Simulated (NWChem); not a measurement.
```tsv
	SMILES	formula	geometry optimised at
A	[F][Mg][O][SiH3]	MgSiH3OF	B3LYP/6-31G* (spherical d)
B	F[C]Cl	CClF, singlet	PBE0/def2-SVP
C	[F][Sn][Cl]	SnClF, singlet	PBE0/def2-SVP
D	[SiH3][O][MgH]	MgSiH4O	B3LYP/6-31G* (spherical d)
```

Problem. Rank by lowest singlet excitation energy, lowest first, as NWChem gives it at PBE/def2-SVPD, TDA; def2 core potentials past Kr. Flexible species stand in one conformer each, which need not be the lowest.

Solution. B (3.55 eV), C (3.86 eV), A (4.49 eV), D (5.00 eV)
